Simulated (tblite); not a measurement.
Compound: C5H11NO.
Geometry (GFN2-xTB, Å), atoms numbered from 1 in this order:
```xyz
18
C5H11NO angstrom
C      2.125   -0.154   -0.063
N      0.726   -0.044    0.285
C     -0.040   -1.190   -0.171
C     -1.487   -1.044    0.301
O     -2.068    0.143   -0.185
C     -1.322    1.261    0.235
C      0.129    1.173   -0.238
H      2.291   -0.197   -1.151
H      2.531   -1.058    0.387
H      2.658    0.707    0.337
H      0.393   -2.098    0.255
H     -0.026   -1.274   -1.273
H     -1.505   -1.043    1.402
H     -2.102   -1.863   -0.074
H     -1.816    2.137   -0.188
H     -1.336    1.326    1.334
H      0.689    2.032    0.138
H      0.151    1.192   -1.343
```

Computed values, GFN2-xTB/tblite, gas phase, harmonic and unscaled. Errors from tens to a few hundred cm⁻¹ against measured bands are possible. One conformer, not necessarily the lowest.

Harmonic wavenumbers (cm⁻¹): 153.9, 205.2, 235.9, 341.0, 355.3, 407.8, 430.4, 469.6, 606.9, 827.9, 861.9, 917.1, 949.6, 1023.9, 1055.5, 1057.7, 1063.9, 1074.9, 1119.6, 1142.1, 1167.1, 1175.3, 1185.9, 1268.4, 1274.7, 1280.8, 1315.7, 1332.7, 1337.4, 1356.4, 1417.2, 1450.0, 1455.6, 1466.0, 1472.2, 1489.8, 1491.2, 2802.3, 2809.0, 2849.8, 2867.3, 2870.0, 2974.2, 2974.9, 2985.2, 2987.0, 3015.9, 3017.0.

A = 4895, B = 2348, C = 1731 MHz; mass 101.084 u (most abundant isotopes); point group Cs, symmetry number 1.

What is the zero-point energy?

½Σν̃ = 34695 cm⁻¹ = 415.04 kJ/mol.

Entropy at 400 K, 1 bar (ideal gas, RRHO, classical rotation)?

Translation 172.53, rotation 117.40, vibration 86.60: S = 376.5 J/(mol K).

And Cp and H(400 K) − H(0)?

Cp = 159.20 J/(mol K), of which vibrations give 125.94 (their classical limit is 48 R = 399.1); H(400 K) − H(0) = 34.56 kJ/mol without the zero-point energy, 21.25 from vibrations.

Which modes carry the vibrational entropy at 400 K?

153.9 cm⁻¹: 13.34; 205.2 cm⁻¹: 11.03; 235.9 cm⁻¹: 9.93; 341.0 cm⁻¹: 7.12; 355.3 cm⁻¹: 6.82; 407.8 cm⁻¹: 5.84 J/(mol K); the other 42 give 32.54 together.

How do the functions run with temperature in this model?

```tsv
T (K)	S (J/(mol K))	Cp (J/(mol K))	H − H(0) (kJ/mol)	G − H(0) (kJ/mol)	ln q(vib)
100	251.2	51.4	3.87	-21.24	0.22
200	296.6	83.0	10.61	-48.71	1.19
300	336.8	119.0	20.64	-80.39	2.51
500	416.1	196.3	52.38	-155.69	5.69
800	527.5	277.1	124.43	-297.60	11.10
1000	593.3	312.2	183.54	-409.80	14.75
```

q(vib) and H(0) count from the zero-point level.

What must be added to the electronic energy to get the Gibbs energy at 400 K and 1 bar?

ZPE + [H(400 K) − H(0)] − T·S = 415.04 + 34.56 − 150.61 = 298.99 kJ/mol.

Hindered rotation and anharmonicity are outside this model. Other conformers, if any are populated, would add a mixing term that is left out.

Time and hardware: the GFN2-xTB harmonic vibrations run behind this (18 atoms in its input) took 0.37 s of wall time on one thread of Arm Neoverse V2. The host was shared, so the time is rough.
